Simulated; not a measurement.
All-electron atom: Md28+ in [Xe] 4f14 5d5. All-electron calculation, scalar-relativistic Kohn-Sham, LDA (Slater exchange, VWN5 correlation), spin-polarised, spherical densities, finite nucleus; open shells are filled with parallel spins first (spin-orbit coupling, left out, can overturn this in heavy ions); Fermi nuclear charge, rms radius 5.89 fm (estimated from 0.836 A^(1/3) + 0.57 fm). Program: a radial shooting solver on a logarithmic mesh with Libxc functionals.

Radial electron density D(r) = 4 pi r^2 rho(r):

r (bohr),D(r) (e/bohr),spin D(r)
0.001624,62.27,-0.000827
0.002114,80.49,-0.00104
0.002753,100.8,-0.00125
0.003585,121.4,-0.00144
0.004668,138.9,-0.00154
0.006078,149.4,-0.00151
0.007914,149.9,-0.00121
0.01031,141.3,-0.0000197
0.01342,131.7,0.00469
0.01747,134.6,0.0225
0.02275,158.5,0.0817
0.02963,191.8,0.249
0.03858,203.6,0.635
0.05023,180.7,1.31
0.06541,161.3,2.02
0.08517,183.2,1.98
0.1109,197.6,0.722
0.1433,155.4,0.0169
0.1865,126.8,2.22
0.2429,146.6,4.04
0.3163,119.9,0.987
0.4118,63.52,1.34
0.5363,42.45,9.26
0.6983,25.79,10.4
0.9093,6.963,3.79
1.184,0.6383,0.435
1.542,0.01552,0.0125

D(r) has 4 maxima, at r = 0.00702, 0.0368, 0.105, 0.253 bohr, and minima at 0.0148, 0.0649, 0.182 bohr, inside which lie 1.81, 10.66, 30.19 electrons.

Run time: the run behind this took 0.27 s of wall time on one thread (processor not recorded).
